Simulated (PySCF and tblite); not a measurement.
Results of a calculation; reference values are marked as such.
System: C₅HBrN₂O₂, numbered as in [N:1]#[C:2][C:3](=[O:4])/[C:5]([Br:6])=[C:7](/[OH:8])[C:9]#[N:10].

The path came from a restrained scan, a climbing-image band and a saddle search at GFN2-xTB; energies are BP86/pcSseg-1 + D3(BJ)//GFN2-xTB, thermal terms GFN2-xTB. Rates follow Eyring's equation with the number of equivalent paths and no tunnelling. Programs: tblite and PySCF.

Spin–orbit effects of heavy atoms on shieldings are missing.

Task: How high is the barrier to the rotation about the C3–C5 bond (torsion C2–C3–C5–Br6 from 0° to 179°, rising), through which structure does it pass, and what rate follows at 298 K?

Result: The electronic barrier is 8.3 kcal/mol and ΔG‡(298 K) 8.3 kcal/mol, over a C1 saddle with an imaginary mode of 51i cm⁻¹ (GFN2-xTB). With 2 equivalent paths, k is 1×10⁷ s⁻¹, a mean lifetime of the start of 100 ns against this motion. The end lies 1.0 kcal/mol above the start in free energy.

Cost: the calculation behind this (11 atoms in its input) took 2.5 min (wall time) on one thread of Arm Neoverse V1, with a peak memory of 0.76 GiB. The host was shared with other jobs.
